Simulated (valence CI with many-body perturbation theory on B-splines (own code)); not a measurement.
# Hyperfine factors and g values of At13+

Method: valence CI with perturbative core correlation (CI+MBPT): four valence electrons over a frozen Dirac-Fock core [Xe] 4f14, a basis of 7 s, 7 p, 8 d, 6 f, 4 g, 1 h functions for each j, with the one-electron correlation potential Σ1 (screened to all orders), the two-electron term Σ2, the three-electron term Σ3, Breit, model QED; selected single and double excitations, second order for the rest, scaled by the run's own slope (own B-spline code, finite nucleus).

No measured levels were compared; by estimate terms of the open shell hold to 2 to 4 % of their energy, and close levels can change places. Excitations out of the core, of the other parity, are not computed and may begin above about 57.8 eV (a cautious bound); beyond it only levels of the ground parity were kept, without lifetimes.

A/g_I is the dipole constant over the nuclear g factor μ/I (μ in nuclear magnetons, uniformly magnetised nucleus), B/Q the quadrupole constant per barn. Both hold the static response of the core; the bare values leave it out. Large factors of s and p1/2 electrons are usually good to 5 to 10 %; those of open d and f shells near neutrality can be off by tens of per cent, and small factors of p3/2, d and f electrons come from cancelling terms and can be off by a factor of two or in sign, in half-filled shells by more. B is blank for J = 1/2, where it vanishes, and for nearly pure S terms. Energies count from the lowest level. Levels with J = 0 are left out.

Levels are named by their leading jj configuration (3d3/2^4 stands for four electrons in 3d with j = 3/2), which in mixed levels can hold well under half, so a name can repeat and another be missing. Letters in brackets count levels of one name in rising energy.

| Level | E (cm⁻¹) | g | A/g_I (MHz) | A/g_I bare | B/Q (MHz/b) | B/Q bare |
| --- | --- | --- | --- | --- | --- | --- |
| (5d3/2^3 5d5/2) J=1 | 28460 | 1.499 | -2000 | -426 | 1470 | 1280 |
| (5d3/2^3 5d5/2) J=2 | 43228 | 1.355 | 439 | 1780 | 2600 | 2280 |
| (5d3/2^3 5d5/2) J=4 | 46732 | 1.123 | 3040 | 3680 | -623 | -758 |
| (5d3/2^3 5d5/2) J=3 | 49518 | 1.258 | 1810 | 2920 | 1370 | 1110 |
| (5d3/2^2 5d5/2^2) J=4 [a] | 74822 | 1.157 | 2350 | 3000 | -1870 | -1790 |
| (5d3/2^2 5d5/2^2) J=2 [a] | 76868 | 1.074 | 1930 | 2000 | 3150 | 2870 |
| (5d3/2^2 5d5/2^2) J=3 [a] | 77836 | 1.066 | 2680 | 2900 | 837 | 753 |
| (5d3/2^2 5d5/2^2) J=5 | 84367 | 1.082 | 3060 | 3460 | 3560 | 3120 |
| (5d3/2^2 5d5/2^2) J=1 | 87385 | 1.199 | 2640 | 3610 | 178 | 114 |
| (5d3/2^2 5d5/2^2) J=6 | 89303 | 1.091 | 3170 | 3650 | 4190 | 3650 |
| (5d3/2^2 5d5/2^2) J=4 [b] | 94881 | 1.032 | 3710 | 3970 | -1470 | -1260 |
| (5d3/2^2 5d5/2^2) J=3 [b] | 95547 | 1.131 | 3080 | 3770 | 1420 | 1260 |
| (5d3/2^2 5d5/2^2) J=2 [b] | 96055 | 1.121 | 2810 | 3370 | 1230 | 1080 |
| (5d3/2 5d5/2^3) J=4 [a] | 112160 | 1.227 | 1600 | 2490 | 3000 | 2700 |
| (5d3/2^2 5d5/2^2) J=2 [c] | 112690 | 1.021 | 4410 | 4790 | -326 | -347 |
| (5d3/2 5d5/2^3) J=3 [a] | 121010 | 1.136 | 1780 | 2180 | 631 | 654 |
| (5d3/2^2 5d5/2^2) J=4 [c] | 125960 | 1.107 | 2390 | 2770 | 1070 | 899 |
| (5d3/2 5d5/2^3) J=1 [a] | 127770 | 0.847 | 4550 | 3920 | 1490 | 1270 |
| (5d3/2 5d5/2^3) J=5 | 128100 | 1.149 | 2370 | 2980 | -2600 | -2340 |
| (5d3/2 5d5/2^3) J=6 | 130420 | 1.074 | 3080 | 3430 | 5420 | 4910 |
| (5d3/2^2 5d5/2^2) J=2 [d] | 130520 | 1.297 | 1490 | 2740 | -1370 | -1170 |
| (5d3/2 5d5/2^3) J=2 [a] | 140710 | 0.998 | 3910 | 4030 | 3370 | 2920 |
| (5d3/2 5d5/2^3) J=3 [b] | 142550 | 1.089 | 2930 | 3330 | 2130 | 2040 |
| (5d3/2 5d5/2^3) J=3 [c] | 160340 | 1.065 | 3350 | 3710 | 5340 | 4690 |
| (5d3/2 5d5/2^3) J=1 [b] | 160490 | 1.453 | -1050 | 517 | -2340 | -2030 |
| (5d3/2 5d5/2^3) J=4 [b] | 163620 | 1.035 | 3500 | 3730 | 5030 | 4590 |
| (5d3/2 5d5/2^3) J=2 [b] | 166300 | 1.106 | 2950 | 3450 | -3580 | -3140 |
| (5d5/2^4) J=4 | 175030 | 1.163 | 1960 | 2550 | -4450 | -3920 |
| (5d5/2^4) J=2 | 193480 | 1.022 | 2890 | 2890 | -165 | -209 |
| (5d3/2^3 6s) J=1 | 494270 | 0.223 | -36000 | -34100 | -1950 | -1760 |
| (5d3/2^3 6s) J=2 | 499640 | 1.046 | 46000 | 42700 | -4050 | -3670 |
| (5d3/2^2 5d5/2 6s) J=3 [a] | 526690 | 1.234 | 27300 | 25900 | -1910 | -1800 |
| (5d3/2^2 5d5/2 6s) J=2 [a] | 530380 | 1.083 | -6080 | -4980 | -513 | -521 |
| (5d3/2^2 5d5/2 6s) J=1 [a] | 538250 | 1.801 | 15900 | 16500 | 921 | 774 |
| (5d3/2^2 5d5/2 6s) J=4 [a] | 538540 | 1.214 | 18900 | 18200 | 1210 | 949 |

The run behind this took 5.4 min (wall time) on one thread of Intel Xeon at 2.3 GHz. The host was shared, so the time is rough.
